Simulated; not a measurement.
Species: Rn39+. Configuration: [Kr] 4d9 4f1 5f1 (not the ground configuration). Calculated with a radial shooting solver on a logarithmic mesh with Libxc functionals: scalar-relativistic Kohn-Sham, Wu-Cohen GGA, spin-unpolarised, spherical densities, finite nucleus; Fermi nuclear charge, rms radius 5.6915 fm.

X-ray form factor f0, the Fourier transform of the density (f0(0) = 47):

sin(theta)/lambda (1/angstrom)  f0 (electrons)
0.05                                    46.935
0.1                                     46.741
0.15                                    46.420
0.2                                     45.979
0.25                                    45.423
0.3                                     44.762
0.4                                     43.161
0.5                                     41.262
0.6                                     39.155
0.8                                     34.656
1                                       30.235
1.25                                    25.357
1.5                                     21.480
2                                       16.504

Run time: the calculation behind this took 0.12 s of wall time on one thread (processor not recorded).
